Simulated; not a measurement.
Program: an electronic-structure code.

input.yaml

```yaml
crystal:
  periodic: [false, false, false]
  atoms:
    - { symbol: C, position_ang: [0.215076, -1.668281, -0.940324] }
    - { symbol: C, position_ang: [-0.024237, -0.658497, 0.179073] }
    - { symbol: O, position_ang: [0.905037, -0.836141, 1.231971] }
    - { symbol: O, position_ang: [-1.272, -0.883432, 0.808455] }
    - { symbol: Ge, position_ang: [0.047042, 1.284696, -0.384946] }
    - { symbol: "N", position_ang: [-0.241279, 2.449226, 1.021616] }
    - { symbol: H, position_ang: [-0.535894, -1.5668, -1.741642] }
    - { symbol: H, position_ang: [1.205827, -1.529106, -1.40462] }
    - { symbol: H, position_ang: [0.156114, -2.688374, -0.524723] }
    - { symbol: H, position_ang: [1.789613, -0.876105, 0.846075] }
    - { symbol: H, position_ang: [-1.95024, -0.919781, 0.121597] }
    - { symbol: H, position_ang: [1.447732, 1.618875, -0.960774] }
    - { symbol: H, position_ang: [-1.056631, 1.574872, -1.435434] }
    - { symbol: H, position_ang: [0.449927, 2.333491, 1.763458] }
    - { symbol: H, position_ang: [-1.157888, 2.314757, 1.449618] }
basis:
  gaussian: { orbitals: def2-SVP }
hamiltonian:
  xc: b3lyp
neb:
  order_check: false
  images: 3
  f_tol: 0.03
  max_iterations: 8
  climbing: false
  final_atoms:
    - { symbol: C, position_ang: [0.20407802, -1.69066088, -1.10022679] }
    - { symbol: C, position_ang: [0.14527786, -0.670691, 0.02489927] }
    - { symbol: O, position_ang: [1.30143283, -0.74107586, 0.85195365] }
    - { symbol: O, position_ang: [-1.0181721, -0.90050621, 0.76740536] }
    - { symbol: Ge, position_ang: [0.09404626, 1.26637669, -0.4880752] }
    - { symbol: "N", position_ang: [-0.67658127, 1.90080091, 1.09790723] }
    - { symbol: H, position_ang: [-0.65652968, -1.58617168, -1.77836691] }
    - { symbol: H, position_ang: [1.13577383, -1.58504637, -1.67536894] }
    - { symbol: H, position_ang: [0.17085075, -2.70821992, -0.67102917] }
    - { symbol: H, position_ang: [1.24065722, -1.57625079, 1.34475796] }
    - { symbol: H, position_ang: [-1.18485901, -0.07528469, 1.2740291] }
    - { symbol: H, position_ang: [1.46867929, 1.90081322, -0.79891366] }
    - { symbol: H, position_ang: [-0.92171888, 1.57590122, -1.60932348] }
    - { symbol: H, position_ang: [0.0036787, 2.16480279, 1.81011139] }
    - { symbol: H, position_ang: [-1.32841481, 2.67461258, 0.97964019] }
  initial_path:
    images:
      - { positions_ang: [[0.215076, -1.668281, -0.940324], [-0.024237, -0.658497, 0.179073], [0.905037, -0.836141, 1.231971], [-1.272, -0.883432, 0.808455], [0.047042, 1.284696, -0.384946], [-0.241279, 2.449226, 1.021616], [-0.535894, -1.5668, -1.741642], [1.205827, -1.529106, -1.40462], [0.156114, -2.688374, -0.524723], [1.789613, -0.876105, 0.846075], [-1.95024, -0.919781, 0.121597], [1.447732, 1.618875, -0.960774], [-1.056631, 1.574872, -1.435434], [0.449927, 2.333491, 1.763458], [-1.157888, 2.314757, 1.449618]] }
      - { positions_ang: [[0.23056571, -1.67284175, -0.94967302], [-0.03639132, -0.69217764, 0.21107311], [0.90121252, -0.90081398, 1.22122064], [-1.25106966, -0.9344617, 0.80303892], [0.04145376, 1.22086913, -0.35303268], [-0.25160636, 2.3600917, 1.09992595], [-0.54243374, -1.51034773, -1.74225134], [1.22022803, -1.47192812, -1.41079004], [0.15617479, -2.6856727, -0.56971501], [1.80089391, -0.79311604, 0.85580747], [-1.97482371, -0.8407243, 0.1324061], [1.44899051, 1.54758137, -0.92179755], [-1.08075522, 1.51873677, -1.41052182], [0.5420762, 2.40947902, 1.71323146], [-1.22631643, 2.39472596, 1.35047781]] }
      - { positions_ang: [[0.24605543, -1.6774025, -0.95902205], [-0.04854564, -0.72585827, 0.24307322], [0.89738805, -0.96548697, 1.21047027], [-1.23013932, -0.9854914, 0.79762284], [0.03586551, 1.15704226, -0.32111936], [-0.26193372, 2.27095741, 1.17823589], [-0.54897347, -1.45389546, -1.74286067], [1.23462906, -1.41475023, -1.41696008], [0.15623559, -2.68297139, -0.61470703], [1.81217482, -0.71012708, 0.86553994], [-1.99940742, -0.76166761, 0.1432152], [1.45024901, 1.47628774, -0.8828211], [-1.10487944, 1.46260153, -1.38560963], [0.6342254, 2.48546704, 1.66300493], [-1.29474485, 2.47469493, 1.25133763]] }
      - { positions_ang: [[0.22506672, -1.68403169, -1.02962442], [0.04836611, -0.69827464, 0.13398624], [1.09941044, -0.85328141, 1.03121196], [-1.12415571, -0.94299881, 0.7825141], [0.06495588, 1.21170947, -0.40459728], [-0.46925749, 2.08587916, 1.13807156], [-0.60275157, -1.52003357, -1.76061379], [1.18520145, -1.4998983, -1.54616451], [0.16354317, -2.69559566, -0.6428681], [1.52641602, -1.14318894, 1.10514895], [-1.59213322, -0.41847615, 0.70862215], [1.45946415, 1.68855048, -0.84086738], [-1.01329916, 1.51925137, -1.49746656], [0.31895205, 2.32513492, 1.73655816], [-1.31157983, 2.57465375, 1.11548891]] }
      - { positions_ang: [[0.20407802, -1.69066088, -1.10022679], [0.14527786, -0.670691, 0.02489927], [1.30143283, -0.74107586, 0.85195365], [-1.0181721, -0.90050621, 0.76740536], [0.09404626, 1.26637669, -0.4880752], [-0.67658127, 1.90080091, 1.09790723], [-0.65652968, -1.58617168, -1.77836691], [1.13577383, -1.58504637, -1.67536894], [0.17085075, -2.70821992, -0.67102917], [1.24065722, -1.57625079, 1.34475796], [-1.18485901, -0.07528469, 1.2740291], [1.46867929, 1.90081322, -0.79891366], [-0.92171888, 1.57590122, -1.60932348], [0.0036787, 2.16480279, 1.81011139], [-1.32841481, 2.67461258, 0.97964019]] }
  n_images: 5
```

Command:

```bash
$ dft run input.yaml --threads 2 --pin off --max-ram 3072MiB --backend cpu --events-out ev --progress --plain --runs-dir out
```

**Question.** What happens when this is run?

**Answer.** The input was rejected before any iteration.

```
Error: YAML parse error: error: line 52 column 3: unknown field `n_images`, expected one of images, spring, climbing, order_check, relax_end_points, f_tol, exx_force_gate, max_iterations, max_displacement, density_extrapolation, optimiser, initial_path, freeze_fraction, magnetization_jump, magnetization_bend, levels_near_fermi, parallel_images, constraints, final_atoms
  --> <input>:52:3
   |
50 |       - { positions_ang: [[0.22506672, -1.68403169, -1.02962442], […
51 |       - { positions_ang: [[0.20407802, -1.69066088, -1.10022679], […
52 |   n_images: 5
   |   ^ unknown field `n_images`, expected one of images, spring, climbing, order_check, relax_end_points, f_tol, exx_force_gate, max_iterations, max_displacement, density_extrapolation, optimiser, initial_path, freeze_fraction, magnetization_jump, magnetization_bend, levels_near_fermi, parallel_images, constraints, final_atoms
```

Run time: the B3LYP/def2-SVP path search behind this (15 atoms in its input) lasted 0.02 s of wall time on 2 threads of Intel Xeon 6975P-C (Granite Rapids). The host was shared, so the time is rough. The program was a development build.
